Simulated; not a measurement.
Compare A (`C[SiH2]CF`) with its isomer B (`FCC[SiH3]`).

Gas-phase electronic energies from the program, PBE0-D4/def2-TZVP geometries. CCSD(T)/CBS is the MP2 limit (def2-TZVPP, def2-QZVPP) plus CCSD(T) − MP2 in def2-TZVPP, frozen cores. DFT in def2-TZVPP. B3LYP here is the variant with VWN-RPA as its local correlation; programs differ in this. Each species was taken in one conformer, which may not be the lowest.

A:

Z-matrix (Å, degrees):
```
C
Si 1 1.866
H 1 1.092 2 111.1
H 1 1.093 2 111.0 3 -120.4
H 1 1.092 2 110.1 3 119.9
C 2 1.896 1 110.5 3 -177.3
H 2 1.488 1 110.8 3 -56.7
H 2 1.491 1 111.4 3 64.3
F 6 1.395 2 110.1 1 56.9
H 6 1.096 2 111.3 1 -62.7
H 6 1.095 2 111.7 1 177.0
```

B:

Z-matrix (Å, degrees):
```
C
C 1 1.510
F 1 1.388 2 110.2
H 1 1.094 2 112.0 3 119.1
H 1 1.095 2 111.3 3 -118.9
Si 2 1.886 1 114.0 3 53.9
H 2 1.096 1 108.5 3 174.4
H 2 1.095 1 110.2 3 -69.2
H 6 1.488 2 109.5 1 50.3
H 6 1.483 2 111.9 1 -70.9
H 6 1.488 2 108.9 1 169.0
```

Which isomer does CCSD(T)/CBS put lower? Give the gap. (An estimate is asked.)

The calculation gave: A, by 4.0 kcal/mol.

Give E(B) − E(A) in kcal/mol with LDA (SPW92), PBE0-D4, CCSD(T)/def2-TZVPP, CCSD(T)/def2-SVP, B3LYP, B3LYP-D4, CCSD/def2-TZVPP. (Estimate.)

The calculation gave: LDA (SPW92) 3.5, PBE0-D4 4.3, CCSD(T)/def2-TZVPP 3.4, CCSD(T)/def2-SVP 0.1, B3LYP 4.8, B3LYP-D4 4.6, CCSD/def2-TZVPP 3.4. None reverses the order clearly.

Does the order hold for the free energy at 298.15 K (harmonic terms from PBE0-D4)? (An estimate is asked.)

The calculation gave: Yes: G(B) − G(A) = +4.1 kcal/mol, for one conformer each.

Largest T1 diagnostic: 0.011.

Leaving LDA and LC-ωPBE aside and taking each functional with its dispersion term where it has one, the values, not all of them listed here, spread over 1.2 kcal/mol, from PBE-QIDH to BLYP-D4. LDA lies −1.4 kcal/mol from PBE without D4. From BLYP to BHLYP (50 % exact exchange), in def2-TZVPP and without D4, E(B) − E(A) moves by −1.3 kcal/mol.

Wall-clock times of runs on species here (11 atoms): BLYP-D4/def2-TZVPP single point (2 runs), 2.8 to 3.2 s each; PBE0-D4/def2-TZVPP single point (2 runs), 3.8 to 4.1 s each; CCSD(T)/def2-SVP single point (2 runs), 5 to 5.5 s each; PBE0-D4/def2-TZVP relaxation (2 runs), 26 to 38 s each; MP2/def2-QZVPP single point (2 runs), 35 to 37 s each; CCSD(T)/def2-TZVPP single point (2 runs), 8.8 to 9.1 min each. They ran on 2 threads of Arm Neoverse V1. The hosts were shared with other jobs. The program was a development build.
